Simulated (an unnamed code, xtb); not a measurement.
Species: HgBr (charge +1, singlet). SMILES: [Br][Hg+]

Atoms: Hg1, Br2. Bonds: Hg1-Br2.

Optimised bond lengths (Å) and angles (degrees) at several levels: GFN-FF with xtb; GFN1-xTB with xtb; r2SCAN/def2-TZVP with the unnamed code; B3LYP-D3(BJ)/def2-TZVP with the unnamed code; wB97X-V/def2-TZVP with the unnamed code.

| coordinate | GFN-FF | GFN1-xTB | r2SCAN/def2-TZVP | B3LYP-D3(BJ)/def2-TZVP | wB97X-V/def2-TZVP |
|---|---|---|---|---|---|
| Hg1-Br2 | (withheld) | 2.429 | 2.375 | 2.410 | 2.367 |

Fill in the missing entries.


- Hg1-Br2, GFN-FF: 2.621
